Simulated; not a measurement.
C8H10Ni⁻, that is NiCp(allyl) with one electron more. The state is a doublet with charge -1. Geometry PBE0-D4/def2-SVP, that of the neutral singlet; atoms count from 1.

```xyz
19

Ni    0.0774    0.0264    0.1754
C    -1.7158    0.2180   -0.8437
C    -1.1715   -1.0625   -1.2106
C     0.0774   -0.8422   -1.8092
C     0.3184    0.5748   -1.8069
C    -0.8314    1.2344   -1.2916
H    -2.6791    0.3767   -0.3606
H    -1.6414   -2.0269   -1.0233
H     0.7663   -1.6022   -2.1748
H     1.2085    1.0622   -2.2030
H    -0.9741    2.3090   -1.1950
C     1.7921    0.3719    1.0940
C     0.9639   -0.5410    1.7890
C    -0.3392   -0.0882    2.1037
H     1.7777    1.4359    1.3594
H     2.7296    0.0184    0.6546
H     1.2204   -1.6051    1.8455
H    -0.4945    0.9453    2.4359
H    -1.0845   -0.8049    2.4613
```

The highest occupied level of the charge -1 doublet lies above zero (up to 1.45 eV). By energy differences it is unbound by 0.12 eV (vertical, against the charge 0 singlet, at PBE0-D4/def2-TZVPD) and held by the finite basis.

(1) Estimate the Mulliken populations from the PBE0/def2-TZVPD orbitals of the program.

(2) Where does the spin sit?

(3) And the Mayer bond orders between heavy atoms (over 0.3)?

Answers

(1) 
```json
{"atom": "Ni1", "charge (e)": "-0.14", "spin (α − β)": "0.63", "d electrons": "8.66"}
{"atom": "C2", "charge (e)": "-0.14", "spin (α − β)": "0.01", "d electrons": "–"}
{"atom": "C3", "charge (e)": "-0.38", "spin (α − β)": "0.04", "d electrons": "–"}
{"atom": "C4", "charge (e)": "-0.40", "spin (α − β)": "0.04", "d electrons": "–"}
{"atom": "C5", "charge (e)": "-0.13", "spin (α − β)": "0.01", "d electrons": "–"}
{"atom": "C6", "charge (e)": "-0.48", "spin (α − β)": "0.05", "d electrons": "–"}
{"atom": "H7", "charge (e)": "0.27", "spin (α − β)": "-0.02", "d electrons": "–"}
{"atom": "H8", "charge (e)": "0.21", "spin (α − β)": "0.00", "d electrons": "–"}
{"atom": "H9", "charge (e)": "0.21", "spin (α − β)": "0.00", "d electrons": "–"}
{"atom": "H10", "charge (e)": "0.28", "spin (α − β)": "-0.02", "d electrons": "–"}
{"atom": "H11", "charge (e)": "0.22", "spin (α − β)": "0.00", "d electrons": "–"}
{"atom": "C12", "charge (e)": "-0.53", "spin (α − β)": "0.20", "d electrons": "–"}
{"atom": "C13", "charge (e)": "-0.13", "spin (α − β)": "-0.02", "d electrons": "–"}
{"atom": "C14", "charge (e)": "-0.54", "spin (α − β)": "0.20", "d electrons": "–"}
{"atom": "H15", "charge (e)": "0.06", "spin (α − β)": "-0.01", "d electrons": "–"}
{"atom": "H16", "charge (e)": "0.23", "spin (α − β)": "-0.06", "d electrons": "–"}
{"atom": "H17", "charge (e)": "0.11", "spin (α − β)": "0.01", "d electrons": "–"}
{"atom": "H18", "charge (e)": "0.07", "spin (α − β)": "-0.01", "d electrons": "–"}
{"atom": "H19", "charge (e)": "0.22", "spin (α − β)": "-0.06", "d electrons": "–"}
```
Mulliken values depend strongly on the basis. With diffuse functions, as here, like atoms can get unlike values, and bond orders can come out too low or too high.

(2) Summed by element: Ni 0.63, C 0.52, H -0.16, of 1 unpaired in all. Largest on single atoms: Ni1 0.63, C14 0.20, C12 0.20.

(3) Ni1–C3 0.35 (2.16 Å); Ni1–C4 0.37 (2.17 Å); Ni1–C6 0.47 (2.11 Å); Ni1–C12 0.61 (1.98 Å); Ni1–C13 0.48 (1.93 Å); Ni1–C14 0.62 (1.98 Å); C2–C3 1.22 (1.44 Å); C2–C6 1.14 (1.42 Å); C3–C4 1.12 (1.40 Å); C4–C5 1.22 (1.44 Å); C5–C6 1.15 (1.42 Å); C12–C13 1.16 (1.42 Å); C13–C14 1.15 (1.41 Å).
